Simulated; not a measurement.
One arrangement of a pair

The pair of H₂ (SMILES [H][H], atoms 1–2) and CHCl₃ (SMILES ClC(Cl)Cl, atoms 3–7), both closed shells, in one local arrangement (a lower one may exist), relaxed at PBE0-D4/def2-TZVP:

```xyz
7
angstrom
H 0.0847 -0.3254 -2.3574
H 0.1041 -0.4606 -3.0911
Cl -0.9978 1.4319 0.4219
C -0.0411 0.1734 1.1934
Cl -0.7168 -1.4197 0.8781
Cl 1.6424 0.2590 0.6907
H -0.0755 0.3415 2.2644
```

Computed with an electronic-structure code (basis: def2-TZVPPD, with def2-QZVPPD for the basis limit); correlated methods freeze the cores. B3LYP uses VWN-RPA correlation. Extrapolation: Hartree–Fock as exp(−7.88 √X), correlation as X^−2.97. Interaction energies count from these two fragments, frozen as in the pair, with the counterpoise correction; negative means bound.

What is the interaction energy by CCSD(T) at an estimated basis limit (MP2 extrapolated from triple and quadruple zeta, plus CCSD(T) − MP2 in triple zeta)? (An estimate is asked for; the value comes from the calculation.)

Computed: -1.7 kJ/mol. Hartree–Fock alone gives 1.6 kJ/mol at the basis limit, so without correlation the pair would not bind at this distance. It counts from the two fragments frozen as in the pair.

The same quantity by other methods in triple zeta, and each one's difference from that estimate:
```tsv
method	E_int (kJ/mol)	difference
PBE-D4	-2.6	-0.9
revPBE-D4	-1.8	-0.1
BLYP-D4	-0.8	0.9
r2SCAN-D4	-1.2	0.5
B97M-V	-1.9	-0.2
PBE0-D4	-2.2	-0.5
B3LYP-D4	-1.3	0.4
HSE06-D4	-2.2	-0.5
wB97X-V	-2.0	-0.3
wB97M-V	-1.7	0.0
B2PLYP	0.3	2.0
HF	1.6	3.3
MP2	-1.6	0.2
CCSD	-1.0	0.7
CCSD(T)	-1.4	0.3
```
Differences are method less estimate.

Basis-set superposition shift (counterpoise-corrected less uncorrected): CCSD(T) 1.0; MP2 1.0; HF 0.1; PBE0-D4 0.1; wB97M-V 0.2 kJ/mol.

T1 diagnostic: at most 0.010.

For scale, one of the runs: CCSD(T)/def2-TZVPPD, 241 basis functions, launched by `dft run in.yaml --threads 4 --pin off --events-out ev --progress --plain --max-ram 9574MiB`. Hardware: 4 CPU threads of an Arm Neoverse V1, shared host. Wall time 120 s; peak host memory 4.3 GiB.
